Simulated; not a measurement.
Ru(C5H4COMe)2 (C14H14O2Ru), 31 atoms. Hardware: 2 threads of AMD EPYC 7R13 on a shared host and a share (18 GiB) of an NVIDIA H100 80GB HBM3.

In the def2 sets Ru takes a core potential; there is no spin–orbit coupling. Correlated methods freeze 16 core orbitals; core or outer-core shells of Ru are correlated, in sets that lack core-valence functions. Single mean-field runs in def2-TZVP are fitted with def2-universal-jkfit.

How many basis functions does each of these runs have, and roughly what does it cost? HF/def2-TZVP, charge 1 doublet at the geometry of the charge 0 singlet, energy, from earlier orbitals; PBE0-D4/def2-SVP, charge 0 triplet, energy with a search over starts; r2SCAN-D4/def2-TZVP, charge 1 doublet at the geometry of the charge 0 singlet, energy, from earlier orbitals; PBE-D4/def2-TZVP, charge 1 doublet at the geometry of the charge 0 singlet, energy, from earlier orbitals; PBE with 10 % exact exchange/def2-SVP, charge 0 triplet, energy, from earlier orbitals; PBE-D4/def2-SVP, charge 0 triplet, relaxation, 21 steps; PBE0-D4/def2-SVP, charge 0 singlet, energy with a search over starts; B2PLYP/def2-TZVP, charge -1 doublet at the geometry of the charge 0 singlet, energy, from earlier orbitals; PBE with 15 % exact exchange/def2-SVP, charge 0 singlet, energy, from earlier orbitals; B2PLYP/def2-TZVP, charge 0 triplet, energy, from earlier orbitals; r2SCAN-D4/def2-TZVP, charge 0 singlet, energy and forces, from earlier orbitals; PBE-D4/def2-SVP, charge 0 singlet, energy, from earlier orbitals.

Other jobs shared the machine, so times can vary by a factor of up to 3.

```csv
run,functions,fitting or Cholesky vectors,wall time,peak host memory (GiB)
"PBE-D4/def2-SVP, charge 0 singlet, energy, from earlier orbitals",325,3609,2.6 s,1
"PBE with 15 % exact exchange/def2-SVP, charge 0 singlet, energy, from earlier orbitals",325,3625,3.8 s,1
"r2SCAN-D4/def2-TZVP, charge 0 singlet, energy and forces, from earlier orbitals",620,1711,7 s,1.1
"PBE-D4/def2-TZVP, charge 1 doublet at the geometry of the charge 0 singlet, energy, from earlier orbitals",620,1711,7.5 s,1.2
"PBE0-D4/def2-SVP, charge 0 singlet, energy with a search over starts",325,3649,8 s,1
"PBE with 10 % exact exchange/def2-SVP, charge 0 triplet, energy, from earlier orbitals",325,3354,8 s,1.1
"r2SCAN-D4/def2-TZVP, charge 1 doublet at the geometry of the charge 0 singlet, energy, from earlier orbitals",620,1711,9 s,1.5
"HF/def2-TZVP, charge 1 doublet at the geometry of the charge 0 singlet, energy, from earlier orbitals",620,1711,9.6 s,1.1
"B2PLYP/def2-TZVP, charge -1 doublet at the geometry of the charge 0 singlet, energy, from earlier orbitals",620,1711,13 s,3.1
"B2PLYP/def2-TZVP, charge 0 triplet, energy, from earlier orbitals",620,1711,15 s,3.1
"PBE0-D4/def2-SVP, charge 0 triplet, energy with a search over starts",325,3354,16 s,1.1
"PBE-D4/def2-SVP, charge 0 triplet, relaxation, 21 steps",325,3609,95 s,1
```
